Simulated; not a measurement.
Species: Th-. Configuration: [Rn] 6d3 7s2. Calculated with a radial shooting solver on a logarithmic mesh with Libxc functionals: scalar-relativistic Kohn-Sham, PBEsol, spin-polarised, spherical densities, finite nucleus; open shells are filled with parallel spins first (spin-orbit coupling, left out, can overturn this in heavy ions); Fermi nuclear charge, rms radius 5.7848 fm; hard spherical wall at 20 bohr.

Unscreened Slater integrals over Kohn-Sham orbitals (eV). They are taken over the spin-up orbitals. Empty in this configuration: 7p.

F0(6d,6d): 6.9469
F2(6d,6d): 3.4286
F4(6d,6d): 2.2117
F0(6d,7s): 6.0556
G2(6d,7s): 2.3896
F0(6d,6p): 8.7147
F2(6d,6p): 3.6931
G1(6d,6p): 3.7427
G3(6d,6p): 2.3307
F0(6d,6s): 9.0166
G2(6d,6s): 1.7232
F0(6d,7p): 3.2983
F2(6d,7p): 0.90135
G1(6d,7p): 0.68169
G3(6d,7p): 0.42505
F0(7s,7s): 5.5705
F0(7s,6p): 6.9724
G1(7s,6p): 0.61150
F0(7s,6s): 7.1118
G0(7s,6s): 0.25376
F0(7s,7p): 3.2404
G1(7s,7p): 1.1223
F0(6p,6p): 12.937
F2(6p,6p): 7.0603
F0(6p,6s): 14.126
G1(6p,6s): 8.8229
F0(6p,7p): 3.4308
F2(6p,7p): 0.41272
G0(6p,7p): 0.051080
G2(6p,7p): 0.068785
F0(6s,6s): 15.879
F0(6s,7p): 3.4506
G1(6s,7p): 0.089019
F0(7p,7p): 2.5403
F2(7p,7p): 1.2549

Derived for the open shells (J is the average intra-shell exchange parameter used in DFT+U). 6d: Racah B = F2/49 - 5 F4/441 = 0.04490 eV, C = 35 F4/441 = 0.1755 eV, C/B = 3.91, F4/F2 = 0.645, J = (F2 + F4)/14 = 0.4029 eV.

Time and hardware: the run behind this took 0.52 s of wall time on one thread of Arm Neoverse N1. The host was shared, so the time is rough.
